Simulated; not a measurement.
Reactions of C2H8AlN, SMILES `CC[NH][AlH2]`.

Calculated with an electronic-structure code (gas phase, PBE0-D4/def2-TZVP geometries, no zero-point term in ΔE). CBS: MP2 limit from def2 TZ/QZ plus the TZ coupled-cluster correction, frozen cores. This one scheme is used for every species. Functionals use def2-TZVPP. def2 core potentials past Kr. For Ge, Sn outer-core shells are correlated without core-valence functions, which leaves a few kJ/mol of doubt a bond. Scalar relativity is left out up to krypton. Each species was taken in one conformer, which may not be the lowest.

| reaction | r2SCAN-D4 (kcal/mol) | LDA (SPW92) (kcal/mol) | B2PLYP (kcal/mol) | CCSD(T)/CBS(def2) (kcal/mol) |
| --- | --- | --- | --- | --- |
| `CC[NH][AlH2]` + `BNC` → `CN[BH][AlH2]` + `CCN` | 32.4 | 30.8 | 33.4 | 32.1 |
| `CC[NH][AlH2]` + `[SH][SnH3]` → `[AlH2][S][SnH3]` + `CCN` | -7.3 | -5.9 | -5.9 | -7.7 |
| `CC[NH][AlH2]` + H₂O → `OC[NH][AlH2]` + CH₄ | 2.0 | 2.2 | 2.3 | 4.6 |
| `CC[NH][AlH2]` + `C[O][Ge]([OH])([O]C)[O]C` → `C[O][Ge]([O]C)([O]C)[O]C` + `C[NH][AlH2]` | 15.2 | 16.3 | 15.1 | 15.7 |

Largest T1 diagnostic: 0.014, for `CN[BH][AlH2]`.

Wall-clock times of runs on species here: PBE0-D4/def2-TZVP vibrational analysis (10 runs), 0.8 s to 3.7 min each. They ran on 2 to 4 threads of various AMD EPYC and Arm Neoverse processors (where recorded). Some shared hosts; development build.
